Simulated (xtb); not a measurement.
C2H6N (SMILES C[CH]N), doublet, geometry from GFN2-xTB.

xtb was given this input:
```
$ xtb mol.xyz --gfn 1 --uhf 1 --vomega --json

# file mol.xyz
9

C      1.23129600    -0.25669769    -0.09655273
C     -0.05799116     0.17393746     0.49940779
N     -1.20100732     0.14966202    -0.31016964
H      1.64723200     0.48863493    -0.78864494
H      1.96813276    -0.42204686     0.68733552
H      1.10338449    -1.18365188    -0.65721155
H     -0.05524989     0.94758192     1.24931036
H     -2.06668125     0.26362547     0.19896649
H     -1.22959588    -0.64521633    -0.93569883
```

Problem. What does this run give for the vertical electron affinity (with the method's empirical shift), vertical ionisation energy (with the method's empirical shift)?

Solution. 
The vertical electron affinity (with the method's empirical shift) comes out as -1.05 eV and the vertical ionisation energy (with the method's empirical shift) is 7.20 eV.
